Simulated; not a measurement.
Ru2(CO)6Se2 (Ru2C6Se2O6). Charge 0, multiplicity 1. Geometry r2SCAN-D4/def2-SVP.

```xyz
16

Ru   -0.216   -0.115    1.399
C    -0.736   -0.308    3.229
O    -1.005   -0.415    4.341
C     0.781    1.466    1.572
O     1.378    2.446    1.664
C     1.301   -1.219    1.437
O     2.221   -1.911    1.445
Ru   -0.504   -0.029   -1.328
C     0.969   -1.116   -1.746
O     1.865   -1.798   -1.986
C    -1.393   -0.117   -3.018
O    -1.888   -0.162   -4.055
C     0.442    1.567   -1.609
O     1.010    2.557   -1.765
Se   -2.337    0.727    0.269
Se   -1.888   -1.573    0.150
```

In the def2 sets Ru takes a core potential; there is no spin–orbit coupling. Single mean-field runs in def2-TZVP are fitted with def2-universal-jkfit. The restricted singlet is unstable towards broken spin symmetry in Hartree–Fock (as tested in another run); at PBE-D4/def2-TZVP, r2SCAN-D4/def2-TZVP, r2SCANh-D4/def2-TZVP, PBE0-D4/def2-TZVP and others this wasn't settled.

Estimate the orbital energies around the gap (eV) with PBE-D4/def2-TZVP, r2SCAN-D4/def2-TZVP, r2SCANh-D4/def2-TZVP, PBE0-D4/def2-TZVP, CAM-B3LYP-D4/def2-TZVP.


| orbital | PBE-D4/def2-TZVP | r2SCAN-D4/def2-TZVP | r2SCANh-D4/def2-TZVP | PBE0-D4/def2-TZVP | CAM-B3LYP-D4/def2-TZVP |
| --- | --- | --- | --- | --- | --- |
| HOMO−5 | -7.25 | -7.51 | -7.91 | -8.36 | -9.60 |
| HOMO−4 | -7.02 | -7.29 | -7.76 | -8.27 | -9.53 |
| HOMO−3 | -7.01 | -7.27 | -7.69 | -8.13 | -9.31 |
| HOMO−2 | -6.94 | -7.20 | -7.62 | -8.03 | -9.14 |
| HOMO−1 | -6.74 | -6.97 | -7.34 | -7.73 | -8.82 |
| HOMO | -6.17 | -6.36 | -6.68 | -7.03 | -8.08 |
| LUMO | -3.75 | -3.70 | -3.36 | -2.85 | -1.74 |
| LUMO+1 | -3.00 | -2.95 | -2.62 | -2.13 | -1.12 |
| LUMO+2 | -2.94 | -2.87 | -2.58 | -2.13 | -1.03 |
| LUMO+3 | -2.91 | -2.82 | -2.49 | -2.06 | -1.02 |
| LUMO+4 | -2.03 | -1.87 | -1.52 | -1.10 | -0.02 |
| LUMO+5 | -1.75 | -1.56 | -1.17 | -0.69 | 0.46 |

Wall times with 16 atoms in the input: r2SCAN-D4/def2-TZVP single point, 6.5 s; PBE-D4/def2-TZVP single point, 7.5 s; r2SCANh-D4/def2-TZVP single point, 11 s; CAM-B3LYP-D4/def2-TZVP single point, 12 s; PBE0-D4/def2-TZVP single point, 12 s. They ran on one NVIDIA H100 GPU, with 2 threads of AMD EPYC 7R13. Launch command: `dft run in.yaml --threads 2 --pin off --events-out ev --progress --plain --max-ram 32768MiB --backend cuda --devices 0, --max-vram 18GiB`. This isn't a like-for-like benchmark. The hosts and some GPUs were shared, so the times are rough. The program was a development build.
